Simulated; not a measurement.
Species: H4OSi2, SMILES `O[SiH]=[SiH2]` with one electron removed (charge 1, multiplicity 2), formula H4OSi2.

Question: How many basis functions does frozen-core CCSD(T)/cc-pVTZ // B3LYP-D3(BJ)/def2-TZVP run with an electronic-structure code use, how many core orbitals are frozen, and how many electrons are correlated?

Answer: 154 basis functions and 11 frozen orbitals, which leaves 17 correlated electrons. Core time is of the order of minutes.
